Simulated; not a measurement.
Conformers of C6H12O, SMILES `C=COCCCC`, each relaxed with PBE0-D4/def2-TZVP. CBS adds the triple-zeta coupled-cluster correction to the MP2 limit.

Not all of them had a frequency check.

Conformer A:

```xyz
19

C    -2.564   -0.726   -1.658
C    -2.162   -0.822   -0.394
O    -0.915   -0.707    0.093
C     0.115   -0.462   -0.847
C     1.445   -0.364   -0.136
C     1.680    0.915    0.659
C     0.841    1.058    1.920
H    -3.615   -0.846   -1.877
H    -1.896   -0.532   -2.486
H    -2.863   -1.016    0.412
H     0.129   -1.281   -1.577
H    -0.104    0.466   -1.393
H     2.219   -0.446   -0.907
H     1.560   -1.241    0.512
H     1.508    1.776    0.002
H     2.740    0.954    0.932
H     1.117    1.962    2.467
H     0.991    0.204    2.587
H    -0.224    1.109    1.693
```

Conformer B:

Cartesian coordinates in Å:
```
C 2.590 -1.270 1.152
C 1.935 -1.500 0.017
O 0.666 -1.185 -0.288
C -0.084 -0.516 0.710
C -1.464 -0.233 0.165
C -1.482 0.646 -1.080
C -0.907 2.036 -0.864
H 3.618 -1.592 1.230
H 2.149 -0.778 2.008
H 2.409 -2.000 -0.821
H 0.434 0.409 0.992
H -0.143 -1.148 1.605
H -2.041 0.243 0.965
H -1.955 -1.187 -0.052
H -0.934 0.141 -1.880
H -2.518 0.731 -1.424
H 0.157 2.002 -0.617
H -1.010 2.646 -1.764
H -1.421 2.557 -0.051
```

Question: Which is lowest in electronic energy at CCSD(T)/CBS (frozen core, def2 sets), and by how much? (Estimate.)

Answer: Computed: B; A lies 4.5 kJ/mol higher.

Question: Give the energies relative to B (kJ/mol) with PBE-D4/def2-TZVPP, PBE0/def2-TZVPP, MP2/def2-TZVPP, SCS-MP2/def2-TZVPP, CCSD/def2-TZVPP, CCSD(T)/def2-TZVPP, SCS-MP2/def2-QZVPP. (Estimate.)

Answer: the program gave:
```
             level    A
 PBE-D4/def2-TZVPP  3.5
   PBE0/def2-TZVPP  4.1
    MP2/def2-TZVPP  4.8
SCS-MP2/def2-TZVPP  4.6
   CCSD/def2-TZVPP  4.5
CCSD(T)/def2-TZVPP  4.4
SCS-MP2/def2-QZVPP  4.6
```

Wall-clock times of runs on species here (19 atoms): PBE-D4/def2-TZVPP single point (2 runs), 11 to 12 s each; PBE0-D4/def2-TZVPP single point (2 runs), 12 to 14 s each; MP2/def2-QZVPP single point (2 runs), 9.5 to 17 s each; PBE0-D4/def2-TZVP relaxation (2 runs), 28 to 37 s each; CCSD(T)/def2-TZVPP single point (2 runs), 32 to 41 s each. They ran on one NVIDIA H100 GPU, with 2 threads of AMD EPYC 7R13. The hosts and some GPUs were shared with other jobs. The program was a development build.
